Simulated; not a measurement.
Reaction (substitution at a C–C bond): `CC(F)(F)CF` + `[OH][Ge][SH]` → `C[O][Ge][SH]` + `FCC(F)F`

Gas-phase electronic energies from the program, PBE0-D4/def2-TZVP geometries. CCSD(T)/CBS is the MP2 limit (def2-TZVPP, def2-QZVPP) plus CCSD(T) − MP2 in def2-TZVPP, frozen cores. Functionals use def2-TZVPP. B3LYP here is the variant with VWN-RPA as its local correlation; programs differ in this. HSE06 is defined as in plane-wave codes. For Ge outer-core shells are correlated without core-valence functions, which leaves a few kJ/mol of doubt a bond. Scalar relativity is left out up to krypton. Each species was taken in one conformer, which may not be the lowest.

```json
{"level": "LDA (SPW92)", "ΔE (kcal/mol)": "21.6", "difference from CCSD(T)/CBS": "-0.3"}
{"level": "PBE-D4", "ΔE (kcal/mol)": "19.7", "difference from CCSD(T)/CBS": "-2.2"}
{"level": "revPBE-D4", "ΔE (kcal/mol)": "19.3", "difference from CCSD(T)/CBS": "-2.6"}
{"level": "BLYP-D4", "ΔE (kcal/mol)": "17.9", "difference from CCSD(T)/CBS": "-4.0"}
{"level": "r2SCAN-D4", "ΔE (kcal/mol)": "21.7", "difference from CCSD(T)/CBS": "-0.2"}
{"level": "B97M-V", "ΔE (kcal/mol)": "21.7", "difference from CCSD(T)/CBS": "-0.2"}
{"level": "PBE0-D4", "ΔE (kcal/mol)": "20.9", "difference from CCSD(T)/CBS": "-1.0"}
{"level": "B3LYP-D4", "ΔE (kcal/mol)": "19.1", "difference from CCSD(T)/CBS": "-2.8"}
{"level": "r2SCANh-D4", "ΔE (kcal/mol)": "21.9", "difference from CCSD(T)/CBS": "0.0"}
{"level": "r2SCAN0-D4", "ΔE (kcal/mol)": "22.2", "difference from CCSD(T)/CBS": "0.3"}
{"level": "HSE06-D4", "ΔE (kcal/mol)": "20.8", "difference from CCSD(T)/CBS": "-1.1"}
{"level": "BHLYP-D4", "ΔE (kcal/mol)": "20.0", "difference from CCSD(T)/CBS": "-1.9"}
{"level": "CAM-B3LYP-D4", "ΔE (kcal/mol)": "20.3", "difference from CCSD(T)/CBS": "-1.6"}
{"level": "ωB97X-V", "ΔE (kcal/mol)": "21.2", "difference from CCSD(T)/CBS": "-0.7"}
{"level": "B2PLYP", "ΔE (kcal/mol)": "20.3", "difference from CCSD(T)/CBS": "-1.6"}
{"level": "PBE-QIDH", "ΔE (kcal/mol)": "21.9", "difference from CCSD(T)/CBS": "0.0"}
{"level": "PBE", "ΔE (kcal/mol)": "19.9", "difference from CCSD(T)/CBS": "-2.0"}
{"level": "revPBE", "ΔE (kcal/mol)": "19.3", "difference from CCSD(T)/CBS": "-2.6"}
{"level": "BLYP", "ΔE (kcal/mol)": "18.2", "difference from CCSD(T)/CBS": "-3.7"}
{"level": "B3LYP", "ΔE (kcal/mol)": "19.4", "difference from CCSD(T)/CBS": "-2.5"}
{"level": "r2SCANh", "ΔE (kcal/mol)": "22.0", "difference from CCSD(T)/CBS": "0.1"}
{"level": "r2SCAN0", "ΔE (kcal/mol)": "22.3", "difference from CCSD(T)/CBS": "0.4"}
{"level": "HSE06", "ΔE (kcal/mol)": "21.0", "difference from CCSD(T)/CBS": "-0.9"}
{"level": "BHLYP", "ΔE (kcal/mol)": "20.5", "difference from CCSD(T)/CBS": "-1.4"}
{"level": "CAM-B3LYP", "ΔE (kcal/mol)": "20.6", "difference from CCSD(T)/CBS": "-1.3"}
{"level": "LC-ωPBE", "ΔE (kcal/mol)": "22.2", "difference from CCSD(T)/CBS": "0.3"}
{"level": "RPA@PBE/def2-TZVPP", "ΔE (kcal/mol)": "19.9", "difference from CCSD(T)/CBS": "-2.0"}
{"level": "HF/def2-SVP", "ΔE (kcal/mol)": "18.5", "difference from CCSD(T)/CBS": "-3.4"}
{"level": "CCSD/def2-SVP", "ΔE (kcal/mol)": "20.0", "difference from CCSD(T)/CBS": "-1.9"}
{"level": "CCSD(T)/def2-SVP", "ΔE (kcal/mol)": "19.8", "difference from CCSD(T)/CBS": "-2.1"}
{"level": "HF/def2-TZVPP", "ΔE (kcal/mol)": "20.0", "difference from CCSD(T)/CBS": "-1.9"}
{"level": "MP2/def2-TZVPP", "ΔE (kcal/mol)": "22.1", "difference from CCSD(T)/CBS": "0.2"}
{"level": "SCS-MP2/def2-TZVPP", "ΔE (kcal/mol)": "20.9", "difference from CCSD(T)/CBS": "-1.0"}
{"level": "CCSD/def2-TZVPP", "ΔE (kcal/mol)": "21.3", "difference from CCSD(T)/CBS": "-0.6"}
{"level": "HF/def2-QZVPP", "ΔE (kcal/mol)": "19.9", "difference from CCSD(T)/CBS": "-2.0"}
{"level": "MP2/def2-QZVPP", "ΔE (kcal/mol)": "22.5", "difference from CCSD(T)/CBS": "0.6"}
{"level": "SCS-MP2/def2-QZVPP", "ΔE (kcal/mol)": "21.3", "difference from CCSD(T)/CBS": "-0.6"}
{"level": "HF/CBS(def2)", "ΔE (kcal/mol)": "19.9", "difference from CCSD(T)/CBS": "-2.0"}
{"level": "MP2/CBS(def2)", "ΔE (kcal/mol)": "22.8", "difference from CCSD(T)/CBS": "0.9"}
{"level": "CCSD/CBS(def2)", "ΔE (kcal/mol)": "22.0", "difference from CCSD(T)/CBS": "0.1"}
{"level": "CCSD(T)/CBS", "ΔE (kcal/mol)": "21.9", "difference from CCSD(T)/CBS": "0"}
```

(1) What do rigid-rotor, harmonic-oscillator terms from PBE0-D4/def2-TZVP frequencies (298.15 K, 1 bar) make of the CCSD(T)/CBS value? (Best estimate.)

Largest T1 diagnostic among the species: 0.015.

Results:

(1) The calculation gave: ΔZPE = +0.5 kcal/mol, ΔH = +22.6 kcal/mol, ΔS = 10 J/(mol·K), ΔG = +21.8 kcal/mol.

At CCSD(T), def2-SVP lies −2.1 kcal/mol from the extrapolated value and def2-TZVPP −0.8 kcal/mol. From PBE to PBE0 (25 % exact exchange), in def2-TZVPP and without D4, ΔE moves by +1.1 kcal/mol. Leaving LDA and LC-ωPBE aside and taking each functional with its dispersion term where it has one, the values spread over 4.3 kcal/mol, from BLYP-D4 to r2SCAN0-D4. LDA lies +1.7 kcal/mol from PBE without D4.

CCSD(T)/CBS has its own doubt, a few kJ/mol and more with outer-core shells, so smaller differences from it don't rank the levels.

Wall-clock times of runs on species here (5 to 11 atoms): BLYP-D4/def2-TZVPP single point (4 runs), 1.1 to 1.6 s each on 2 to 4 threads; LC-wPBE/def2-TZVPP single point, 2 s on 4 threads; CAM-B3LYP-D4/def2-TZVPP single point (4 runs), 1.8 to 2.9 s each on 2 to 4 threads; r2SCAN0-D4/def2-TZVPP single point (4 runs), 2.4 to 4.4 s each on 2 to 4 threads; B97M-V/def2-TZVPP single point (4 runs), 4.4 to 8 s each on 2 to 4 threads; PBE0-D4/def2-TZVP vibrational analysis (4 runs), 52 s to 2 min each on 2 to 4 threads. They ran on Arm Neoverse V1 or Arm Neoverse V2 (where recorded). Some hosts were shared with other jobs. The program was a development build.
